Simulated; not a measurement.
Results of a calculation; reference values are marked as such.
Question: Coulomb parameter of the 5f shell of the curium ion Cm2+ in the model configuration [Rn] 5f7 7s1, as a second difference U = [E(n + 0.5) + E(n - 0.5) - 2 E(n)] / (0.5)^2 with all orbitals relaxed. "Bare": the charge of the atom changes with n. "Screened": the 7s shell takes up the change at fixed total charge, which measures U(5f,5f) + U(7s,7s) - 2 U(5f,7s). Level of theory: Dirac Kohn-Sham, PBEsol, spin-unpolarised, spherical densities, point nucleus; open shells are shared between the two j in proportion to 2j + 1 (a radial shooting solver on a logarithmic mesh with Libxc functionals). Estimate both.

Answer: U(bare) = 13.700 eV, U(screened by 7s) = 3.874 eV.

Run times: 5 timed runs behind this took 0.18 to 0.19 s of wall time each (median 0.18 s), on one thread (processor not recorded).
